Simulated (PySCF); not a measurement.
**Unknown compound**

An unknown has the formula C₈H₉F₃. Its calculated NMR data are:

1H NMR (400 MHz, computed): δ 6.18 (dtt, J = 12.4, 9.3, 1.5 Hz, 1H), 5.50 (dtt, J = 12.4, 2.8, 1.7 Hz, 1H), 3.00 (qdd, J = 9.1, 2.8, 1.5 Hz, 2H), 2.39 (dqd, J = 9.3, 8.5, 1.7 Hz, 2H), 1.03 (t, J = 8.5 Hz, 3H).

13C{1H} NMR (computed): δ 159.6 (CH), 129.7 (C, q, J = 343.4 Hz), 114.5 (CH), 91.8 (C, q, J = 4.2 Hz), 87.6 (C), 29.2 (CH2, q, J = 36.9 Hz), 27.8 (CH2), 15.3 (CH3).

[PySCF: shieldings: GIAO PBE0/pcSseg-1; J couplings at B3LYP/pcJ-1 (spin–dipole term only in couplings to heteroatoms); PBE0-D3(BJ)/def2-SVP geometry; fast rotation and ring inversion assumed for equivalent nuclei; single conformer; no solvent; relativity neglected]

References, each an isolated molecule treated in the same way: 1H and 13C against TMS.

Problem. Which of these isomers gave the spectra?
A. C=CC(C=C)/C=C\C(F)(F)F
B. FC(F)(F)C1=C[C@@H]2CC[C@H]1C2
C. FC(F)=C(F)[C@@H]1C[C@H]2CC[C@H]21
D. CC/C=C\C#CCC(F)(F)F

Solution. D. 

1. The formula gives 3 degrees of unsaturation (no ring in the answer).
2. 8 carbon signals for 8 carbons: no two carbons are equivalent.
3. Carbon types of the structure: 3 × C, 2 × CH, 2 × CH2, 1 × CH3, which accounts for all hydrogens.
4. δC 159.6, 114.5: alkene CH; as expected for a trigonal carbon in a double bond.
5. δC 129.7: CF3 carbon; 3 electronegative neighbours deshield it.
6. δC 91.8, 87.6: alkyne carbon; sp carbons lie upfield of alkene carbons because the cylindrical π system leaves one tensor component strongly shielded.
7. δC 27.8: allylic sp3 CH2; a saturated carbon with 2 carbon neighbours and no heteroatom attached.
8. δC 15.3: methyl carbon; aliphatic region, no heteroatom directly attached.
9. The protons at 6.18 and 5.50 share a coupling of 12.4 Hz (vicinal, cis across C=C).
10. The protons at 2.39 and 6.18 share a coupling of 9.3 Hz (vicinal).
11. The protons at 1.03 and 2.39 share a coupling of 8.5 Hz (vicinal).

The others: FC(F)=C(F)[C@@H]1C[C@H]2CC[C@H]21 would give 9 signals for carbon-bound and other non-exchanging H, not 5; FC(F)(F)C1=C[C@@H]2CC[C@H]1C2 would give 9 signals for carbon-bound and other non-exchanging H, not 5; C=CC(C=C)/C=C\C(F)(F)F would give 6 carbon signals, not 8.

C–F couplings over four or more bonds (about 3 Hz to the para carbon of a fluoroarene) are left out. Common functionals overestimate the size of one-bond C–F couplings by tens of Hz; these are unscaled. Multiplet labels drop couplings under 1 Hz and merge nearly equal ones. Unscaled 3J(H,H) at this level run about 10 % above measured values. Shifts are as computed. Against solution values, carbons near 30 ppm lie about +2 ppm off and those near 130 ppm about +5 ppm. Of 1211 compounds with measured shifts, 218 miss one by over three times the rms of a fit or turn the order of signals round; such compounds aren't used in these exercises. Couplings across =CH–CH2 type bonds come from one rotamer and its mirror image, and can be 1–2 Hz further off.

Wall-clock times with 20 atoms in the input: PBE0/pcSseg-1 NMR shielding (4 runs), 20 to 38 s each; B3LYP/pcJ-1 indirect spin-spin coupling, 2.2 min. They ran on 2 threads of various AMD EPYC and Intel Xeon processors. Each time covers all that its run computed. The hosts were shared with other jobs, which can slow a run.
